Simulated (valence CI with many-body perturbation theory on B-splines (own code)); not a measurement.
# Level structure of Es L

Calculated by configuration interaction combined with many-body perturbation theory (CI+MBPT): four valence electrons over a frozen Dirac-Fock core [Kr] 4d10, radial functions for each j: 8 s, 8 p, 9 d, 9 f, 6 g, 3 h, 2 i, with the one-electron correlation potential Σ1, the two-electron term Σ2, the three-electron term Σ3, Breit, model QED; selected CI, second order for the rest (own B-spline code, finite nucleus).

The last digits are not significant, and no measured levels were compared; by estimate large intervals hold to a few tenths of a per cent, small ones and those within an open d or f shell to about a per cent. Core correlation moves these levels by up to 12000 cm⁻¹, and in measured spectra 5 to 20 % of such shifts remained as error; rates that hang on mixing are uncertain with them. Only levels of the ground parity were solved; by the run's estimate the other parity begins above the list, which can be wrong where configurations are misplaced.

Levels 1 to 45 of 62, with energies above the lowest level, (4f5/2^4) J=4. "Leading %" is the weight of the configuration and term that name the level; weights of strongly mixed levels are sums over their largest components and can fall short. In the jj column 3d3/2^4 stands for four electrons in 3d with j = 3/2. Lifetimes count E1, E2, E3, M1 and M2 decay at the calculated energies, and are blank where another channel may lead or the interval is too uncertain; long ones can be off by a factor of two.

| No. | Configuration | Term | J | E (cm⁻¹) | Leading % | Second component | g | Lifetime | Leading jj |
| --- | --- | --- | --- | --- | --- | --- | --- | --- | --- |
| 1 | 4f4 | 5I | 4 | 0 | 40 | 39 % 4f4 3H | 0.768 |  | 4f5/2^4 (94 %) |
| 2 | 4f4 | 3F | 2 | 49786 | 38 | 17 % 4f4 3D | 0.856 | 27.4 s | 4f5/2^4 (98 %) |
| 3 | 4f4 | 5I | 5 | 144310 | 70 | 25 % 4f4 3H | 0.939 | 9.02 μs | 4f5/2^3 4f7/2 (96 %) |
| 4 | 4f4 | 3P | 0 | 154970 | 58 | 30 % 4f4 5D |  | 143 ms | 4f5/2^4 (97 %) |
| 5 | 4f4 | 5I | 4 | 174030 | 34 | 20 % 4f4 3G | 0.951 | 10.9 μs | 4f5/2^3 4f7/2 (93 %) |
| 6 | 4f4 | 5F | 1 | 184990 | 60 | 34 % 4f4 3D | 0.254 | 19.9 μs | 4f5/2^3 4f7/2 (98 %) |
| 7 | 4f4 | 3K | 6 | 187650 | 42 | 32 % 4f4 5I | 0.967 | 549 μs | 4f5/2^3 4f7/2 (91 %) |
| 8 | 4f4 | 3L | 7 | 196490 | 36 | 35 % 4f4 3K | 0.984 | 94.5 ms | 4f5/2^3 4f7/2 (95 %) |
| 9 | 4f4 | 3G | 3 | 198790 | 45 | 24 % 4f4 5F | 0.956 | 26.4 μs | 4f5/2^3 4f7/2 (98 %) |
| 10 | 4f4 | 5G | 2 | 202160 | 40 | 16 % 4f4 3D | 0.771 | 20.8 μs | 4f5/2^3 4f7/2 (98 %) |
| 11 | 4f4 | 3M | 8 | 202230 | 32 | 26 % 4f4 1L | 0.997 | 630 ms | 4f5/2^3 4f7/2 (97 %) |
| 12 | 4f4 | 5G | 3 | 208460 | 39 | 30 % 4f4 3F | 1.059 | 8.70 μs | 4f5/2^3 4f7/2 (99 %) |
| 13 | 4f4 | 3P | 2 | 219320 | 30 | 22 % 4f4 5S | 1.313 | 54.0 μs | 4f5/2^3 4f7/2 (95 %) |
| 14 | 4f4 | 3G | 5 | 238600 | 24 | 23 % 4f4 3I | 1.052 | 81.2 μs | 4f5/2^3 4f7/2 (94 %) |
| 15 | 4f4 | 3F | 4 | 267860 | 27 | 22 % 4f4 1G | 1.118 | 113 μs | 4f5/2^3 4f7/2 (92 %) |
| 16 | 4f4 | 5D | 1 | 290020 | 62 | 38 % 4f4 3P | 1.492 | 13.9 μs | 4f5/2^3 4f7/2 (97 %) |
| 17 | 4f4 | 5G | 4 | 307450 | 24 | 18 % 4f4 3H | 1.095 | 47.5 μs | 4f5/2^3 4f7/2 (81 %) |
| 18 | 4f4 | 3H | 6 | 313050 | 24 | 22 % 4f4 5I | 1.044 | 16.4 μs | 4f5/2^3 4f7/2 (65 %) |
| 19 | 4f4 | 5I | 6 | 319340 | 36 | 32 % 4f4 3K | 1.016 | 6.47 μs | 4f5/2^2 4f7/2^2 (68 %) |
| 20 | 4f4 | 3G | 5 | 332310 | 26 | 22 % 4f4 5G | 1.129 | 66.2 μs | 4f5/2^3 4f7/2 (74 %) |
| 21 | 4f4 | 5D | 2 | 335420 | 38 | 15 % 4f4 3F | 1.276 | 46.7 μs | 4f5/2^3 4f7/2 (74 %) |
| 22 | 4f4 | 5D | 3 | 336360 | 26 | 24 % 4f4 3F | 1.157 | 83.3 μs | 4f5/2^3 4f7/2 (79 %) |
| 23 | 4f4 | 5I | 7 | 340680 | 50 | 34 % 4f4 3L | 1.045 | 8.97 μs | 4f5/2^2 4f7/2^2 (91 %) |
| 24 | 4f4 | 3M | 8 | 352260 | 39 | 30 % 4f4 5I | 1.060 | 10.2 μs | 4f5/2^2 4f7/2^2 (94 %) |
| 25 | 4f4 | 3H | 4 | 358790 | 27 | 19 % 4f4 5F | 0.996 | 4.46 μs | 4f5/2^2 4f7/2^2 (96 %) |
| 26 | 4f4 | 3G | 5 | 363240 | 17 | 16 % 4f4 5I | 1.066 | 6.21 μs | 4f5/2^2 4f7/2^2 (91 %) |
| 27 | 4f4 | 5F | 2 | 366720 | 56 | 32 % 4f4 1D | 0.975 | 5.64 μs | 4f5/2^2 4f7/2^2 (97 %) |
| 28 | 4f4 | 3G | 3 | 369660 | 45 | 27 % 4f4 5F | 0.955 | 6.23 μs | 4f5/2^2 4f7/2^2 (98 %) |
| 29 | 4f4 | 3P | 1 | 379020 | 62 | 25 % 4f4 5F | 1.009 | 8.45 μs | 4f5/2^2 4f7/2^2 (98 %) |
| 30 | 4f4 | 5S | 2 | 383410 | 38 | 23 % 4f4 1D | 1.297 | 7.11 μs | 4f5/2^2 4f7/2^2 (89 %) |
| 31 | 4f4 | 3M | 9 | 385280 | 72 | 28 % 4f4 3L | 1.031 | 13.2 μs | 4f5/2^2 4f7/2^2 (100 %) |
| 32 | 4f4 | 3L | 8 | 388850 | 61 | 34 % 4f4 1L | 1.008 | 25.8 μs | 4f5/2^2 4f7/2^2 (98 %) |
| 33 | 4f4 | 3F | 4 | 392290 | 44 | 17 % 4f4 5F | 1.194 | 9.90 μs | 4f5/2^2 4f7/2^2 (96 %) |
| 34 | 4f4 | 3P | 0 | 397610 | 90 | 9 % 4f4 5D |  | 24.2 μs | 4f5/2^2 4f7/2^2 (98 %) |
| 35 | 4f4 | 3H | 5 | 399400 | 41 | 23 % 4f4 3I | 1.039 | 12.6 μs | 4f5/2^2 4f7/2^2 (92 %) |
| 36 | 4f4 | 3F | 2 | 401890 | 39 | 28 % 4f4 5G | 0.728 | 5.84 μs | 4f5/2^2 4f7/2^2 (97 %) |
| 37 | 4f4 | 3I | 6 | 401920 | 51 | 30 % 4f4 3H | 1.032 | 15.5 μs | 4f5/2^2 4f7/2^2 (97 %) |
| 38 | 4f4 | 3I | 7 | 412570 | 40 | 32 % 4f4 1K | 1.040 |  | 4f5/2^2 4f7/2^2 (96 %) |
| 39 | 4f4 | 3D | 3 | 412930 | 38 | 38 % 4f4 3F | 1.126 | 14.3 μs | 4f5/2^2 4f7/2^2 (89 %) |
| 40 | 4f4 | 5G | 4 | 413940 | 25 | 20 % 4f4 3H | 1.043 | 6.31 μs | 4f5/2^2 4f7/2^2 (80 %) |
| 41 | 4f4 | 1I | 6 | 419410 | 33 | 33 % 4f4 3H | 1.059 | 17.0 μs | 4f5/2^2 4f7/2^2 (89 %) |
| 42 | 4f4 | 1N | 10 | 429950 | 52 | 48 % 4f4 3M | 1.040 | 1.33 ms | 4f5/2^2 4f7/2^2 (96 %) |
| 43 | 4f4 | 3H | 4 | 439040 | 39 | 27 % 4f4 3F | 1.097 | 10.5 μs | 4f5/2^2 4f7/2^2 (98 %) |
| 44 | 4f4 | 3K | 6 | 445020 | 39 | 33 % 4f4 5G | 1.076 | 12.8 μs | 4f5/2^2 4f7/2^2 (93 %) |
| 45 | 4f4 | 3I | 5 | 447620 | 29 | 25 % 4f4 3H | 1.031 | 16.2 μs | 4f5/2^2 4f7/2^2 (83 %) |

Where two levels of one J and parity lie close, their mixing, g and order are uncertain.

The ionisation energy to 4f3 4I°_9/2 of the next ion comes out as 2630.7 eV (NIST: 2580 ± 120 eV (theoretical)). All 62 levels together are meant to be complete up to 548630 cm⁻¹.

The run behind this took 8.4 min on one thread of Arm Neoverse N1. The host was shared with other jobs, which can slow a run.
